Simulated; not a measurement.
Values are calculated unless marked as measured or tabulated.
Tl+, 80 electrons, occupied as [Hg] (the NIST ground configuration). Code: a radial shooting solver on a logarithmic mesh with Libxc functionals. Model: scalar-relativistic Kohn-Sham, r2SCAN, spin-polarised, spherical densities, finite nucleus; meta-GGA in the generalised Kohn-Sham scheme; Fermi nuclear charge, rms radius 5.4759 fm.

Normalised radial functions P(r) = r R(r), r in bohr:

r,4f,5d,6s
0.002371,0.0000,0.0001,0.0544
0.00276,0.0000,0.0001,0.0591
0.003213,0.0000,0.0002,0.0638
0.003711,0.0000,0.0003,0.0680
0.00432,0.0000,0.0005,0.0719
0.005029,0.0000,0.0007,0.0751
0.005808,0.0000,0.0011,0.0771
0.006761,0.0000,0.0016,0.0777
0.007871,0.0001,0.0024,0.0762
0.009163,0.0001,0.0036,0.0721
0.01058,0.0002,0.0052,0.0652
0.01232,0.0003,0.0077,0.0544
0.01434,0.0006,0.0113,0.0393
0.01656,0.0010,0.0161,0.0211
0.01928,0.0017,0.0232,-0.0020
0.02245,0.0029,0.0331,-0.0284
0.02592,0.0049,0.0458,-0.0549
0.03018,0.0081,0.0637,-0.0818
0.03513,0.0135,0.0869,-0.1042
0.0409,0.0221,0.1163,-0.1176
0.04724,0.0349,0.1498,-0.1179
0.05499,0.0554,0.1902,-0.1011
0.06402,0.0865,0.2333,-0.0650
0.07393,0.1293,0.2723,-0.0145
0.08607,0.1934,0.3047,0.0496
0.1002,0.2816,0.3187,0.1126
0.1157,0.3913,0.3051,0.1564
0.1347,0.5365,0.2531,0.1691
0.1568,0.7096,0.1571,0.1355
0.1826,0.9025,0.0204,0.0550
0.2109,1.0902,-0.1330,-0.0501
0.2455,1.2734,-0.2943,-0.1611
0.2858,1.4178,-0.4194,-0.2329
0.33,1.4964,-0.4709,-0.2332
0.3842,1.5007,-0.4290,-0.1493
0.4473,1.4202,-0.2819,0.0040
0.5166,1.2758,-0.0614,0.1720
0.6014,1.0728,0.2210,0.3164
0.7001,0.8454,0.5061,0.3743
0.815,0.6219,0.7434,0.3163
0.9412,0.4350,0.8904,0.1602
1.096,0.2759,0.9490,-0.0757
1.276,0.1604,0.9149,-0.3304
1.473,0.0879,0.8176,-0.5394
1.715,0.0421,0.6749,-0.6892
1.997,0.0179,0.5192,-0.7491
2.306,0.0071,0.3794,-0.7251
2.684,0.0023,0.2534,-0.6320
3.125,0.0006,0.1558,-0.4970
3.638,0.0001,0.0871,-0.3509
4.201,0.0000,0.0454,-0.2268
4.891,0.0000,0.0201,-0.1264
5.694,0.0000,0.0076,-0.0612
6.576,0.0000,0.0026,-0.0267
7.656,0.0000,0.0007,-0.0094

4f: eigenvalue -122.64 eV, 0 radial nodes, <r> = 0.468 bohr, 90 % of the charge inside 0.745 bohr. 5d: eigenvalue -23.296 eV, 2 radial nodes at r = 0.186, 0.535 bohr, <r> = 1.38 bohr, 90 % of the charge inside 2.11 bohr. 6s: eigenvalue -16.537 eV, 5 radial nodes at r = 0.0190, 0.0766, 0.197, 0.446, 1.05 bohr, <r> = 2.37 bohr, 90 % of the charge inside 3.47 bohr.

Cost: the run behind this took 0.26 s (wall time) on one thread (processor not recorded).
